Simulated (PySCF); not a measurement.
Molecular orbitals of SiAt

PBE0 at R = 2.560 Å; basis Si aug-cc-pV(D+d)Z, At aug-cc-pVDZ-PP with ECP60; scalar-relativistic core potentials; PySCF 2.14. State: ²Π (doublet), unpaired electrons π ↑. Only the outer orbitals are listed, counted within each symmetry, core potentials removing the inner ones.

| spin | orbital | occ. | ε (eV) | on Si (%) | main shells (%) |
| --- | --- | --- | --- | --- | --- |
| α | 7σ | 1 | -21.32 | 7 | 93 At s |
| α | 8σ | 1 | -13.27 | 83 | 82 Si s, 14 At p |
| α | 9σ | 1 | -8.22 | 47 | 52 At p, 30 Si p, 16 Si s |
| α | 4π | 1 | -8.01 | 20 | 80 At p, 18 Si p |
| α | 4π | 1 | -7.90 | 12 | 88 At p, 10 Si p |
| α | 5π | 1 | -5.29 | 81 | 81 Si p, 18 At p |
| α | 5π | 0 | -3.31 | 88 | 88 Si p, 10 At p |
| α | 10σ | 0 | -1.18 | 74 | 76 Si p, 35 At p |
| β | 7σ | 1 | -21.27 | 5 | 95 At s |
| β | 8σ | 1 | -12.46 | 77 | 75 Si s, 20 At p |
| β | 9σ | 1 | -7.94 | 51 | 49 At p, 27 Si p, 23 Si s |
| β | 4π | 1 | -7.89 | 10 | 90 At p, 8 Si p |
| β | 4π | 1 | -7.63 | 6 | 93 At p |
| β | 5π | 0 | -3.00 | 90 | 90 Si p |
| β | 5π | 0 | -2.07 | 92 | 92 Si p |
| β | 10σ | 0 | -0.96 | 75 | 74 Si p, 33 At p |

**Question.** Which are the highest filled and the lowest empty level, where do they sit, and how wide is the gap?

**Answer.** Highest filled α 5π at -5.29 eV (in %: 81 Si p, 18 At p); lowest empty α 5π at -3.31 eV (in %: 88 Si p, 10 At p); the gap at PBE0 is 1.98 eV. Both belong to one degenerate shell, split only by its one-sided filling, so this is no excitation gap.

| Quantity | Value |
| --- | --- |
| bond order (Mayer) | 1.26 |
| ⟨S²⟩ | 0.757 |
| charge on Si (Mulliken, basis-dependent) | 0.01 |
| charge on Si (Löwdin, basis-dependent) | -0.06 |
| dipole moment (positive dipole means Si(−)At(+)) | -0.42 D |
| polarisability along the bond | 111.2 bohr³ |
| polarisability across the bond | 62.7 bohr³ |

Spin–orbit coupling is left out, which matters for elements this heavy, above all for dissociation energies. The state is the lowest determinant that a PBE0 search found; another state may lie lower at other levels.
